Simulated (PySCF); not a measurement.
The aim was a calculation of CBCl2NO, singlet, at a GFN2-xTB geometry with WB97X/6-31G run with PySCF.

The PySCF input:
```python
from pyscf import gto, scf, dft

mol = gto.M(
    atom='''
B    -0.357866    0.211830   -0.149749
Cl   -1.710186   -0.850064   -0.044050
Cl   -0.523210    1.805811   -0.758438
N     0.902475   -0.223941    0.265760
C     1.848083   -0.823973    0.675981
O     2.793903   -1.349428    1.059354
''',
    basis='6-31g',
    charge=0,
    spin=0,
    verbose=4,
)

mf = dft.RKS(mol)
mf.xc = 'wb97x'
mf.omega = 0
mf.kernel()
```

What the program printed (banner, timings and long lists left out):

```
PySCF version 2.14.0

[INPUT] verbose = 4
[INPUT] num. atoms = 6
[INPUT] num. electrons = 60
[INPUT] charge = 0
[INPUT] spin (= nelec alpha-beta = 2S) = 0
[INPUT] symmetry False subgroup None
[INPUT] Mole.unit = angstrom
[INPUT] Symbol           X                Y                Z      unit          X                Y                Z       unit  Magmom
[INPUT]  1 B     -0.357866000000   0.211830000000  -0.149749000000 AA   -0.676268729294   0.400300684967  -0.282984597427 Bohr   0.0
[INPUT]  2 Cl    -1.710186000000  -0.850064000000  -0.044050000000 AA   -3.231783162065  -1.606388148352  -0.083242435787 Bohr   0.0
[INPUT]  3 Cl    -0.523210000000   1.805811000000  -0.758438000000 AA   -0.988723605634   3.412488222727  -1.433240102463 Bohr   0.0
[INPUT]  4 N      0.902475000000  -0.223941000000   0.265760000000 AA    1.705430584267  -0.423187158061   0.502213614864 Bohr   0.0
[INPUT]  5 C      1.848083000000  -0.823973000000   0.675981000000 AA    3.492370725465  -1.557083304036   1.277418955410 Bohr   0.0
[INPUT]  6 O      2.793903000000  -1.349428000000   1.059354000000 AA    5.279711488601  -2.550049344820   2.001888928962 Bohr   0.0

nuclear repulsion = 287.740437127867
number of shells = 34
number of NR pGTOs = 180
number of NR cGTOs = 62
basis = 6-31g
ecp = {}

******** <class 'pyscf.dft.rks.RKS'> ********
method = RKS
initial guess = minao
damping factor = 0
level_shift factor = 0
DIIS = <class 'pyscf.scf.diis.CDIIS'>
diis_start_cycle = 1
diis_space = 8
diis_damp = 0
SCF conv_tol = 1e-09
SCF conv_tol_grad = None
SCF max_cycles = 50
direct_scf = True
direct_scf_tol = 1e-13
XC library pyscf.dft.libxc version 7.1.2
    S. Lehtola, C. Steigemann, M. J. T. Oliveira, and M. A. L. Marques,  SoftwareX 7, 1–5 (2018)
XC functionals = wb97x
    J.-D. Chai and M. Head-Gordon,  J. Chem. Phys. 128, 084106 (2008)
radial grids:
    Treutler-Ahlrichs [JCP 102, 346 (1995); DOI:10.1063/1.469408] (M4) radial grids

becke partition: Becke, JCP 88, 2547 (1988); DOI:10.1063/1.454033
pruning grids: <function nwchem_prune>
grids dens level: 3
symmetrized grids: False
atomic radii adjust function: <function treutler_atomic_radii_adjust>
small_rho_cutoff = 0
Set gradient conv threshold to 3.16228e-05
Initial guess from minao.
tot grids = 93912
init E= -1173.31263746657
  HOMO = -0.760279084424246  LUMO = -0.257997840409448  gap/eV = 13.66777
cycle= 1 E= -1172.29963041998  delta_E= 1.01  |g|= 0.979  |ddm|= 3.97
  HOMO = -0.709003678205906  LUMO = -0.184052190556867  gap/eV = 14.28466
cycle= 2 E= -1172.47811889792  delta_E= -0.178  |g|= 0.582  |ddm|= 1.61
  HOMO = -0.719849741832929  LUMO = -0.130754219780067  gap/eV = 16.03011
cycle= 3 E= -1172.54798640381  delta_E= -0.0699  |g|= 0.104  |ddm|= 0.511
  HOMO = -0.727031737088068  LUMO = -0.115968178847791  gap/eV = 16.62789
cycle= 4 E= -1172.55058736544  delta_E= -0.0026  |g|= 0.0304  |ddm|= 0.122
  HOMO = -0.725210280274848  LUMO = -0.109620707098009  gap/eV = 16.75105
cycle= 5 E= -1172.5509483881  delta_E= -0.000361  |g|= 0.0103  |ddm|= 0.0588
  HOMO = -0.725414362926  LUMO = -0.110209408228914  gap/eV = 16.74058
cycle= 6 E= -1172.55099777133  delta_E= -4.94e-05  |g|= 0.00321  |ddm|= 0.0173
  HOMO = -0.725775553920733  LUMO = -0.109925365302746  gap/eV = 16.75814
cycle= 7 E= -1172.55100625302  delta_E= -8.48e-06  |g|= 0.000794  |ddm|= 0.00912
  HOMO = -0.725752777403408  LUMO = -0.10974869743441  gap/eV = 16.76232
cycle= 8 E= -1172.55100687802  delta_E= -6.25e-07  |g|= 0.000328  |ddm|= 0.00209
  HOMO = -0.725722900111558  LUMO = -0.109735652769152  gap/eV = 16.76187
cycle= 9 E= -1172.55100704212  delta_E= -1.64e-07  |g|= 0.000134  |ddm|= 0.00105
  HOMO = -0.725732991316495  LUMO = -0.109726690857396  gap/eV = 16.76239
cycle= 10 E= -1172.55100707462  delta_E= -3.25e-08  |g|= 3.26e-05  |ddm|= 0.00059
  HOMO = -0.725731118819475  LUMO = -0.109722718102365  gap/eV = 16.76244
cycle= 11 E= -1172.55100707587  delta_E= -1.26e-09  |g|= 1.08e-05  |ddm|= 0.000107
  HOMO = -0.725730521613289  LUMO = -0.109720370558637  gap/eV = 16.76249
cycle= 12 E= -1172.55100707599  delta_E= -1.15e-10  |g|= 2.97e-06  |ddm|= 3.3e-05
  HOMO = -0.725730452397864  LUMO = -0.109720503942065  gap/eV = 16.76248
Extra cycle  E= -1172.55100707599  delta_E= -7.28e-12  |g|= 1.52e-06  |ddm|= 4.25e-06
converged SCF energy = -1172.55100707599
```

Task: What went wrong, and how is it mended?

Result: mf.omega = 0 was set on a range-separated functional. The run ends without an error, but with the wrong result: -1172.55101 Eh against -1113.24211 Eh for the correct input (-59.31 Eh). Mend: drop the line.
```diff
 mf.xc = 'wb97x'
-mf.omega = 0
 mf.kernel()
```
